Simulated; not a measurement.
The input (input.yaml):

```yaml
crystal:
  periodic: [false, false, false]
  atoms:
    - { symbol: Mo, position_ang: [0.0, 0.0, 0.0] }
    - { symbol: Cl, position_ang: [0.0, 0.0, 2.56] }
    - { symbol: F, position_ang: [1.77, 0.0, 0.0] }
    - { symbol: F, position_ang: [0.0, 1.77, 0.0] }
    - { symbol: F, position_ang: [-1.77, 0.0, 0.0] }
    - { symbol: F, position_ang: [0.0, -1.77, 0.0] }
    - { symbol: F, position_ang: [0.0, 0.0, -1.77] }
    - { symbol: Cl, position_ang: [0.0, 0.0, 4.9] }
magnetization:
  spin_polarized: true
  initial_magnetization: 1
basis:
  gaussian: { orbitals: def2-SVP }
hamiltonian:
  xc: pbe
relax:
  f_tol: 0.15
  max_steps: 25
  restrain:
    - { distance: [1, 7], at: 3.24, k: 30.0 }
    - { distance: [0, 1], at: 2.31, k: 30.0 }
```

Command:

```bash
$ dft run input.yaml --threads 4 --pin off --max-ram 5120MiB --backend cpu --events-out ev --progress --plain --runs-dir out
```

Hardware: 4 threads of Intel(R) Xeon(R) Platinum 8488C (Sapphire Rapids) (shared host).

Q: Roughly how long does this run take, and how much memory?

A: 68 s, with a peak of 0.45 GiB, for 5 ionic steps.
